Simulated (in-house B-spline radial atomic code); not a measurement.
Whole-atom quantities along the 44-electron series, configuration 1s2 2s2 2p6 3s2 3p6 3d10 4s2 4p6 4d3/2(4) 4d5/2(4). Breit and QED terms are first order and not part of the total energy; the density at the nucleus is averaged over the nuclear charge. Computed with an all-electron radial atomic-structure program (B-spline basis): Dirac-Hartree-Fock, jj configuration that fills j = l - 1/2 first, finite nuclei.

For ions that NIST doesn't list, the configuration is carried over from the isoelectronic series.

```csv
ion,Z,E/Z² (Eh),Σ<r²> (bohr²),n(0)/Z³ (bohr⁻³),Lamb diamagnetic shielding (ppm),repulsion over attraction,Breit energy (eV),vacuum polarisation (eV)
Lr59+,103,-3.301,1.6086,12.248,15197.5,0.071225,1471.47,-436.8
Rf60+,104,-3.3177,1.5646,12.952,15483.2,0.070231,1525.53,-465.91
Db61+,105,?,?,?,?,?,?,?
Sg62+,106,?,?,?,?,?,?,?
Bh63+,107,-3.3693,1.4419,15.382,16386.9,0.067284,1698.49,-566.33
Hs64+,108,-3.387,1.4039,16.342,16705.8,0.06631,1760.04,-604.95
Mt65+,109,?,?,?,?,?,?,?
Ds66+,110,-3.4233,1.3317,18.224,17368.6,0.064387,1889.12,-689.46
Rg67+,111,-3.4421,1.2975,19.382,17717.1,0.063425,1957.11,-737.13
Cn68+,112,-3.4612,1.2643,20.568,18075.9,0.062469,2027.39,-788.03
Fl70+,114,-3.5005,1.2014,23.231,18830.3,0.060564,2175.49,-901.86
Mc71+,115,-3.5208,1.1714,24.779,19228.3,0.05961,2253.63,-965.87
Lv72+,116,-3.5416,1.1424,26.366,19639.3,0.058662,2334.53,-1034.32
Ts73+,117,-3.5629,1.1143,28.134,20066.6,0.057712,2418.53,-1108.59
Og74+,118,-3.5847,1.087,30.044,20510.3,0.056763,2505.71,-1188.8
```

Q: Fill in the row of Db61+.

A: E/Z² (Eh): -3.3346; Σ<r²> (bohr²): 1.5222; n(0)/Z³ (bohr⁻³): 13.707; Lamb diamagnetic shielding (ppm): 15776.3; repulsion over attraction: 0.069243; Breit energy (eV): 1581.33; vacuum polarisation (eV): -497.09.

Q: Fill in the row of Sg62+.

A: E/Z² (Eh): -3.3518; Σ<r²> (bohr²): 1.4813; n(0)/Z³ (bohr⁻³): 14.515; Lamb diamagnetic shielding (ppm): 16077.4; repulsion over attraction: 0.068261; Breit energy (eV): 1638.96; vacuum polarisation (eV): -530.5.

Q: Fill in the row of Mt65+.

A: E/Z² (Eh): -3.405; Σ<r²> (bohr²): 1.3672; n(0)/Z³ (bohr⁻³): 17.228; Lamb diamagnetic shielding (ppm): 17032; repulsion over attraction: 0.065348; Breit energy (eV): 1823.48; vacuum polarisation (eV): -645.59.

Q: With what power of Z does the column «vacuum polarisation (eV)» change over this range?

A: A fit of the logarithm of its size against log Z from Z = 103 to 118 has slope 7.36.

Time and hardware: 15 timed runs behind this needed 0.35 to 1.5 s of wall time each (median 0.53 s), on one thread (processor not recorded).
